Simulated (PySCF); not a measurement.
Input for PySCF:
```python
from pyscf import gto, scf, dft

mol = gto.M(
    atom='''
S     0.00000000    0.00000000    0.00000000
''',
    basis='def2-tzvp',
    spin=2,
    verbose=5,
)

mf = dft.UKS(mol)
mf.xc = 'blyp'
mf.kernel()
```

Question: What total energy does BLYP/def2-TZVP run with PySCF give?

Answer: -398.1162 Eh

Question: Give the <S^2> at the level BLYP/def2-TZVP.

Answer: 2.003

Question: Predict the number of basis functions from BLYP/def2-TZVP.

Answer: 37

These values belong to the state on which the SCF converged, which isn't shown to be the lowest.
